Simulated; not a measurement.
triplet silylene (H$_{2}$Si), triplet, geometry from GFN2-xTB.

Here is a job for the program.
Input:
```yaml
crystal:
  periodic: [false, false, false]
  atoms:
    - {symbol: Si, position_ang: [-0.00639139, -0.00195053, 0.08523542]}
    - {symbol: H, position_ang: [0.04566728, 1.28384221, -0.56751131]}
    - {symbol: H, position_ang: [0.04381220, -1.25653473, -0.62578461]}
basis:
  gaussian:
    orbitals: def2-SVPD
hamiltonian:
  xc: pbe
magnetization: {spin_polarized: true, initial_magnetization: 2}
accuracy: high
```

### Question
What is the computed <S^2> (PBE/def2-SVPD)?

### Answer
2.003

### Question
What is the computed number of basis functions (PBE/def2-SVPD)?

### Answer
40

### Question
What total energy does PBE/def2-SVPD give?

### Answer
-290.3294 Eh
